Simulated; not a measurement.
C3H6BClO, SMILES `BC(C)(Cl)C=O`. The species carries charge 0 and has multiplicity 1.

Z-matrix (Å, degrees):
```
B
Cl 1 2.088
C 1 1.573 2 59.2
H 1 1.193 2 107.1 3 114.4
H 1 1.192 2 108.2 3 -112.0
C 3 1.495 1 122.7 2 -107.1
C 3 1.495 1 114.8 2 102.1
H 6 1.093 3 107.3 1 -88.0
H 6 1.089 3 111.0 1 30.6
H 6 1.091 3 112.1 1 154.2
O 7 1.199 3 122.5 1 131.2
H 7 1.108 3 115.1 1 -45.4
```

Task: What are the harmonic wavenumbers in cm⁻¹ at PBE0-D4/def2-TZVP (finite differences of forces, unscaled)? (Estimate.)

Result: The calculation gave: 101, 205, 241, 267, 288, 314, 356, 469, 645, 665, 789, 818, 966, 989, 1017, 1044, 1175, 1224, 1286, 1394, 1411, 1467, 1478, 1826, 2599, 2698, 2953, 3064, 3136, 3164.

Task: Is this a minimum?

Result: Yes, all 30 modes are real.

Task: Give the ideal-gas thermochemistry at 298.15 K and 1 bar (rigid rotor, harmonic oscillator; point group C1, symmetry number 1).

Result: Zero-point energy 227.6 kJ/mol; H(298) − E = 248.9 kJ/mol; entropy 344.9 J/(mol·K), of which translation 166.8, rotation 114.0, vibration 64.1; G(298) − E = 146.0 kJ/mol.

Task: And at 400, 500, 600, 800 and 1000 K?

Result: 
```
T (K)  H − E (kJ/mol)  S (J/mol/K)  G − E (kJ/mol)
  400           261.6        381.6           109.0
  500           276.4        414.5            69.2
  600           293.1        444.8            26.2
  800           330.7        498.7           -68.3
 1000           372.6        545.4          -172.8
```

Task: Rotational constants (cm⁻¹)?

Result: 0.1532, 0.07094, 0.06432.

Wall-clock times of runs on this molecule (12 atoms): PBE0-D4/def2-TZVP relaxation, 45 s; PBE0-D4/def2-TZVP vibrational analysis, 3.8 min. They ran on 4 threads of Arm Neoverse V2. The hosts were shared with other jobs. The program was a development build.
